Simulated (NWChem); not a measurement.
```
                 SMILES   formula       geometry optimised at
-  --------------------  --------  --------------------------
A                  NCCN    C2H8N2         PBE-D3(BJ)/def2-SVP
B            [F][Mg][F]      MgF2  B3LYP/6-31G* (spherical d)
C         [CH3][Zn][OH]    CH4OZn               PBE0/def2-SVP
D  [CH3][Al]([CH3])[Cl]  C2H6AlCl  B3LYP/6-31G* (spherical d)
```

Question: Rank by dipole moment, lowest first, as NWChem gives it at PBE0/6-31G*. Flexible species stand in one conformer each, which need not be the lowest.

Answer: B (0.00 D), C (1.79 D), A (2.16 D), D (2.54 D)
